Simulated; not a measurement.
Molecule: CH3Si, net charge 0, doublet state. It need not be the lowest isomer of its formula. SMILES: [CH]=[SiH2]

Atoms: C1, Si2, H3, H4, H5. Bonds: C1-Si2, C1-H3, Si2-H4, Si2-H5.

Optimised bond lengths (Å) and angles (degrees) at several levels: SVWN5/def2-TZVP with the program; B3LYP-D3(BJ)/def2-TZVP with the program; MP2/def2-TZVP with the program. All three are spin-unrestricted. The UHF reference of MP2 is strongly spin-contaminated (⟨S²⟩ = 1.07, against 0.75 for a pure doublet, 0.76 with SVWN5 and 0.77 with B3LYP), so the MP2 geometry should be read with caution. The SVWN5 and MP2 optimisations started from the B3LYP geometry in C2v symmetry, in which Si2-C1-H3 is linear by symmetry.

```
coordinate  SVWN5/def2-TZVP  B3LYP-D3(BJ)/def2-TZVP  MP2/def2-TZVP
----------  ---------------  ----------------------  -------------
C1-Si2                1.666                   1.667          1.637
C1-H3                 1.083                   1.071          1.069
Si2-H4                1.490                   1.474          1.471
Si2-C1-H3             180.0                   179.9          180.0
C1-Si2-H4             122.3                   122.6          123.6
H4-Si2-H5             115.3                   114.7          112.9
```
